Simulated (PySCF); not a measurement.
The PySCF input:
```python
from pyscf import gto, scf, dft, solvent

mol = gto.Mole()
mol.atom = '''
    Sb    0.27132303    0.18031783    0.15614355
    F    -0.93076724    0.46793040   -1.29124916
    F    -0.60672993   -1.48973142    0.40643573
'''
mol.basis = 'def2-svpd'
mol.ecp = {'Sb': 'def2-svpd'}
mol.charge = 1
mol.verbose = 4
mol.build()

mf = dft.RKS(mol)
mf.xc = 'b3lyp'
mf = mf.PCM()
mf.with_solvent.method = 'COSMO'
mf.with_solvent.eps = 1.8819
mf.kernel()
```

### Question
What does this run give for the total energy, nuclear repulsion energy, number of basis functions, Mulliken (on the basis functions themselves) charges in atom order?

### Answer

The total energy is -439.6256 Eh and the nuclear repulsion energy is 131.5166 Eh. The number of basis functions is 78 and the Mulliken (on the basis functions themselves) charges in atom order is Sb1 2.08, F2 -0.54, F3 -0.54.
